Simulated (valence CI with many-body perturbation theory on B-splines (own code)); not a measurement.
## Fr LV: electric-dipole lines

Level of theory: valence CI with perturbative core correlation (CI+MBPT): five valence electrons over a frozen Dirac-Fock core [Ar] 3d10, radial functions for each j: 9 s, 9 p, 8 d, 6 f, 3 g, 1 h, with the one-electron correlation potential Σ1, the two-electron term Σ2, the three-electron term Σ3, Breit, model QED; selected CI, second order for the rest (own B-spline code, finite nucleus).

No measured spectrum was set against this ion. As an estimate, large intervals hold to a few tenths of a per cent, small ones and those within an open d or f shell to about a per cent. Among the levels kept, up to 340 cm⁻¹ of a level comes from second order outside the variational space, and about a tenth of that is noise between levels of different J, which matters for small intervals.

Lines 151 to 199 of 199 in falling wavelength, among levels below 48.529 Ry, chosen from the strongest by gf and those to the six lowest levels. Wavelengths and rates use the calculated energies. Electric multipoles are in the length gauge, E1 and E2 with the static RPA response of the core. Weak lines are less certain than strong ones. Lines between different terms over intervals too small for the method are left out, as are lines whose strength nearly cancels. The highest levels of a list are the least certain.

Levels are named by their leading jj configuration (3d3/2^4 stands for four electrons in 3d with j = 3/2), which in mixed levels can hold well under half, so a name can repeat and another be missing. Letters in brackets count levels of one name in rising energy.

| λ vac (Å) | Upper | Lower | A (s⁻¹) | S (a.u.) |
| --- | --- | --- | --- | --- |
| 35.31 | (4s 4p1/2^2 4p3/2 4d3/2) J=5/2 [a] | (4s^2 4p1/2^2 4d3/2) J=3/2 | 8.93e+09 | 1.16e-03 |
| 35.23 | (4s 4p1/2^2 4p3/2 4d3/2) J=3/2 [a] | (4s^2 4p1/2^2 4d3/2) J=3/2 | 4.94e+10 | 4.27e-03 |
| 35.20 | (4s 4p1/2^2 4p3/2 4d3/2) J=1/2 [a] | (4s^2 4p1/2^2 4d3/2) J=3/2 | 1.93e+09 | 8.31e-05 |
| 35.16 | (4s 4p1/2^2 4p3/2 4d5/2) J=5/2 [a] | (4s^2 4p1/2^2 4d5/2) J=5/2 | 2.81e+11 | 3.62e-02 |
| 35.00 | (4s 4p1/2^2 4p3/2^2) J=5/2 | (4s^2 4p1/2^2 4p3/2) J=3/2 | 4.32e+11 | 5.49e-02 |
| 34.99 | (4s 4p1/2 4p3/2^3) J=3/2 [a] | (4s^2 4p1/2 4p3/2^2) J=5/2 | 5.81e+10 | 4.92e-03 |
| 34.49 | (4s 4p1/2^2 4p3/2 4d5/2) J=7/2 [a] | (4s^2 4p1/2^2 4d5/2) J=5/2 | 8.04e+10 | 1.30e-02 |
| 34.43 | (4s 4p1/2^2 4p3/2 4d5/2) J=3/2 [a] | (4s^2 4p1/2^2 4d5/2) J=5/2 | 1.74e+11 | 1.40e-02 |
| 34.34 | (4s 4p1/2 4p3/2^3) J=3/2 [a] | (4s^2 4p1/2 4p3/2^2) J=3/2 | 1.40e+12 | 1.12e-01 |
| 33.95 | (4s 4p1/2 4p3/2^3) J=5/2 | (4s^2 4p1/2 4p3/2^2) J=5/2 | 1.47e+12 | 1.70e-01 |
| 33.67 | (4s 4p1/2^2 4p3/2 4d5/2) J=7/2 [b] | (4s^2 4p1/2^2 4d5/2) J=5/2 | 1.21e+12 | 1.82e-01 |
| 33.58 | (4s 4p1/2^2 4p3/2 4d3/2) J=3/2 [b] | (4s^2 4p1/2^2 4d3/2) J=3/2 | 9.16e+11 | 6.85e-02 |
| 33.58 | (4s^2 4p1/2 4d3/2^2) J=5/2 | (4s^2 4p1/2^2 4d5/2) J=5/2 | 1.03e+08 | 1.16e-05 |
| 33.51 | (4s 4p1/2 4p3/2^3) J=1/2 | (4s^2 4p1/2 4p3/2^2) J=1/2 | 1.47e+12 | 5.46e-02 |
| 33.39 | (4s 4p1/2 4p3/2^3) J=3/2 [b] | (4s^2 4p1/2 4p3/2^2) J=1/2 | 7.44e+11 | 5.47e-02 |
| 33.33 | (4s 4p1/2 4p3/2^3) J=5/2 | (4s^2 4p1/2 4p3/2^2) J=3/2 | 2.71e+10 | 2.97e-03 |
| 33.20 | (4s 4p1/2^2 4p3/2^2) J=1/2 | (4s^2 4p1/2^2 4p3/2) J=3/2 | 9.56e+11 | 3.45e-02 |
| 33.02 | (4s 4p1/2^2 4p3/2^2) J=3/2 | (4s^2 4p1/2^2 4p3/2) J=3/2 | 1.82e+12 | 1.29e-01 |
| 32.87 | (4s 4p1/2^2 4p3/2 4d5/2) J=3/2 [b] | (4s^2 4p1/2^2 4d5/2) J=5/2 | 1.14e+12 | 7.97e-02 |
| 32.85 | (4s 4p1/2^2 4p3/2 4d3/2) J=1/2 [b] | (4s^2 4p1/2^2 4d3/2) J=3/2 | 1.62e+12 | 5.65e-02 |
| 32.84 | (4s 4p1/2^2 4p3/2 4d3/2) J=5/2 [b] | (4s^2 4p1/2^2 4d3/2) J=3/2 | 2.14e+12 | 2.24e-01 |
| 32.63 | (4s 4p1/2 4p3/2^3) J=3/2 [b] | (4s^2 4p1/2 4p3/2^2) J=5/2 | 2.53e+12 | 1.74e-01 |
| 32.62 | (4s 4p1/2^2 4p3/2 4d5/2) J=5/2 [b] | (4s^2 4p1/2^2 4d5/2) J=5/2 | 9.96e+11 | 1.02e-01 |
| 32.17 | (4s 4p1/2 4p3/2^3) J=1/2 | (4s^2 4p1/2 4p3/2^2) J=3/2 | 1.87e+12 | 6.15e-02 |
| 32.06 | (4s 4p1/2 4p3/2^3) J=3/2 [b] | (4s^2 4p1/2 4p3/2^2) J=3/2 | 1.06e+10 | 6.92e-04 |
| 31.23 | (4s^2 4p1/2 4d3/2^2) J=3/2 | (4s^2 4p1/2^2 4d5/2) J=5/2 | 8.46e+09 | 5.09e-04 |
| 30.31 | (4s 4p1/2^2 4p3/2 4d5/2) J=5/2 [a] | (4s^2 4p1/2^2 4d3/2) J=3/2 | 7.58e+08 | 6.25e-05 |
| 29.76 | (4s 4p1/2^2 4p3/2 4d5/2) J=3/2 [a] | (4s^2 4p1/2^2 4d3/2) J=3/2 | 1.43e+10 | 7.43e-04 |
| 29.50 | (4s^2 4p1/2 4p3/2 4d3/2) J=5/2 [a] | (4s^2 4p1/2^2 4p3/2) J=3/2 | 4.58e+09 | 3.48e-04 |
| 29.43 | (4s^2 4p1/2 4p3/2 4d3/2) J=3/2 [a] | (4s^2 4p1/2^2 4p3/2) J=3/2 | 1.82e+11 | 9.16e-03 |
| 29.43 | (4s^2 4p1/2 4p3/2 4d3/2) J=1/2 [a] | (4s^2 4p1/2^2 4p3/2) J=3/2 | 2.99e+09 | 7.52e-05 |
| 29.13 | (4s^2 4p1/2 4d3/2^2) J=5/2 | (4s^2 4p1/2^2 4d3/2) J=3/2 | 1.70e+12 | 1.25e-01 |
| 28.82 | (4s 4p1/2^2 4p3/2 4d5/2) J=1/2 | (4s^2 4p1/2^2 4d3/2) J=3/2 | 9.16e+09 | 2.16e-04 |
| 28.60 | (4s 4p1/2^2 4p3/2 4d5/2) J=3/2 [b] | (4s^2 4p1/2^2 4d3/2) J=3/2 | 9.18e+08 | 4.24e-05 |
| 28.40 | (4s 4p1/2^2 4p3/2 4d5/2) J=5/2 [b] | (4s^2 4p1/2^2 4d3/2) J=3/2 | 7.87e+09 | 5.34e-04 |
| 27.80 | (4s^2 4p1/2 4p3/2 4d3/2) J=5/2 [b] | (4s^2 4p1/2^2 4p3/2) J=3/2 | 4.49e+12 | 2.86e-01 |
| 27.68 | (4s^2 4p1/2 4d3/2^2) J=1/2 | (4s^2 4p1/2^2 4d3/2) J=3/2 | 4.00e+12 | 8.38e-02 |
| 27.66 | (4s^2 4p1/2 4p3/2 4d3/2) J=3/2 [b] | (4s^2 4p1/2^2 4p3/2) J=3/2 | 6.08e+12 | 2.54e-01 |
| 27.59 | (4s^2 4p1/2 4p3/2 4d3/2) J=1/2 [b] | (4s^2 4p1/2^2 4p3/2) J=3/2 | 4.92e+12 | 1.02e-01 |
| 27.35 | (4s^2 4p1/2 4d3/2^2) J=3/2 | (4s^2 4p1/2^2 4d3/2) J=3/2 | 7.63e+12 | 3.08e-01 |
| 26.07 | (4s^2 4p1/2 4p3/2 4d5/2) J=3/2 [a] | (4s^2 4p1/2^2 4p3/2) J=3/2 | 7.00e+07 | 2.45e-06 |
| 25.93 | (4s^2 4p1/2 4p3/2 4d5/2) J=5/2 [a] | (4s^2 4p1/2^2 4p3/2) J=3/2 | 3.17e+10 | 1.64e-03 |
| 25.22 | (4s^2 4p1/2 4p3/2 4d5/2) J=5/2 [b] | (4s^2 4p1/2^2 4p3/2) J=3/2 | 3.34e+10 | 1.59e-03 |
| 24.99 | (4s^2 4p1/2 4p3/2 4d5/2) J=3/2 [b] | (4s^2 4p1/2^2 4p3/2) J=3/2 | 3.47e+10 | 1.07e-03 |
| 24.90 | (4s^2 4p1/2 4p3/2 4d5/2) J=1/2 | (4s^2 4p1/2^2 4p3/2) J=3/2 | 2.08e+10 | 3.17e-04 |
| 21.33 | (4s 4p1/2 4p3/2^3) J=3/2 [a] | (4s^2 4p1/2^2 4p3/2) J=3/2 | 6.36e+08 | 1.22e-05 |
| 20.94 | (4s 4p1/2 4p3/2^3) J=5/2 | (4s^2 4p1/2^2 4p3/2) J=3/2 | 3.59e+09 | 9.76e-05 |
| 20.47 | (4s 4p1/2 4p3/2^3) J=1/2 | (4s^2 4p1/2^2 4p3/2) J=3/2 | 4.13e+09 | 3.50e-05 |
| 20.43 | (4s 4p1/2 4p3/2^3) J=3/2 [b] | (4s^2 4p1/2^2 4p3/2) J=3/2 | 7.77e+08 | 1.31e-05 |

Run time: the calculation behind this took 3.9 min (wall time) on one thread of Arm Neoverse V1. The host was shared, so the time is rough.
